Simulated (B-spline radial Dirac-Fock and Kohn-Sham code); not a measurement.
**Magnetic form factor of the 5d shell of Ra¹⁷⁺**

System: radium as Ra¹⁷⁺, [Xe] 4f14 5d3.

The computed values come from a B-spline atomic structure program: Dirac-Fock orbitals of the configuration average with a finite nucleus. ⟨j_K⟩ is the integral of the 5d radial density with the spherical Bessel function j_K(4πsr), s = sin θ/λ.

```
s (Å⁻¹)     ⟨j0⟩     ⟨j2⟩    ⟨j4⟩
      0   1.0000   0.0000  0.0000
   0.05   0.9843   0.0063  0.0000
    0.1   0.9384   0.0244  0.0002
   0.15   0.8658   0.0523  0.0010
    0.2   0.7722   0.0869  0.0030
   0.25   0.6641   0.1247  0.0069
    0.3   0.5490   0.1617  0.0131
   0.35   0.4339   0.1944  0.0220
    0.4   0.3250   0.2201  0.0335
   0.45   0.2273   0.2369  0.0471
    0.5   0.1441   0.2439  0.0623
    0.6   0.0269   0.2298  0.0932
    0.7  -0.0283   0.1875  0.1186
    0.8  -0.0374   0.1321  0.1325
    0.9  -0.0205   0.0781  0.1325
      1   0.0051   0.0349  0.1203
    1.1   0.0280   0.0064  0.0998
    1.2   0.0429  -0.0081  0.0757
    1.4   0.0474  -0.0078  0.0313
    1.6   0.0322   0.0077  0.0046
```

Radial moments of the shell: ⟨r²⟩ = 0.8590, ⟨r⁴⟩ = 1.040, ⟨r⁶⟩ = 1.645 in powers of bohr.
